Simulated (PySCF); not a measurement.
Isomers of C4H6ClFSi.

All values: PBE0/pcSseg-1 (PySCF) at GFN2-xTB geometries, gas phase, one conformer each.

Question: Rank by the highest IAO charge on any atom, highest value first.
A. `[CH2:1]=[C:2]1[SiH2:3][C@@H:4]([Cl:5])[C@H:6]1[F:7]` with C1–C2–Si3–C4 157°, C2–Si3–C4–Cl5 -100°, Si3–C4–C6–F7 -139°, C1–C2–C6–C4 -156°
B. `[F:1][CH2:2][C@:3]1([Cl:4])[CH:5]=[CH:6][SiH2:7]1` with F1–C2–C3–Cl4 -81°
C. `C([Si@](Cl)(C)F)#CC`
D. `[CH:1]#[C:2][CH2:3][SiH2:4][C@@H:5]([F:6])[Cl:7]` with C2–C3–Si4–C5 62°, C3–Si4–C5–F6 61°

Answer: C (+1.346 e), D (+0.785 e), B (+0.756 e), A (+0.732 e).

Question: Rank by the lowest Hirshfeld charge on any atom, lowest value first.
A. `[F:1][CH2:2][C@:3]1([Cl:4])[CH:5]=[CH:6][SiH2:7]1` with F1–C2–C3–Cl4 -81°
B. `CC#C[Si@](C)(F)Cl`
C. `[CH2:1]=[C:2]1[SiH2:3][C@@H:4]([Cl:5])[C@H:6]1[F:7]` with C1–C2–Si3–C4 157°, C2–Si3–C4–Cl5 -100°, Si3–C4–C6–F7 -139°, C1–C2–C6–C4 -156°

Answer: B (-0.211 e), A (-0.131 e), C (-0.109 e).

All values together:

```csv
SMILES,μ (D),HOMO (eV),LUMO (eV),lowest IAO charge (e),highest IAO charge (e),lowest Hirshfeld charge (e),highest Hirshfeld charge (e)
C=C1[SiH2][C@@H](Cl)[C@H]1F,3.10,-7.81,-1.07,-0.385 (C),+0.732 (Si),-0.109 (C/F),+0.341 (Si)
C#CC[SiH2][C@@H](F)Cl,2.19,-7.75,0.29,-0.558 (C),+0.785 (Si),-0.137 (C),+0.346 (Si)
FC[C@]1(Cl)C=C[SiH2]1,2.84,-7.84,-0.81,-0.402 (C),+0.756 (Si),-0.131 (C),+0.348 (Si)
CC#C[Si@](C)(F)Cl,3.31,-8.12,-0.19,-0.747 (C),+1.346 (Si),-0.211 (C),+0.460 (Si)
```

Conformers: `[CH2:1]=[C:2]1[SiH2:3][C@@H:4]([Cl:5])[C@H:6]1[F:7]` with C1–C2–Si3–C4 157°, C2–Si3–C4–Cl5 -100°, Si3–C4–C6–F7 -139°, C1–C2–C6–C4 -156°; `[CH:1]#[C:2][CH2:3][SiH2:4][C@@H:5]([F:6])[Cl:7]` with C2–C3–Si4–C5 62°, C3–Si4–C5–F6 61°; `[F:1][CH2:2][C@:3]1([Cl:4])[CH:5]=[CH:6][SiH2:7]1` with F1–C2–C3–Cl4 -81°.

Cost: 4 timed runs behind this (PBE0/pcSseg-1 NMR shielding; inputs of 13 atoms) needed 38 to 56 s of wall time each, on one thread of Arm Neoverse N1 or Intel Xeon at 2.5 GHz. The hosts were shared with other jobs, which can slow a run.
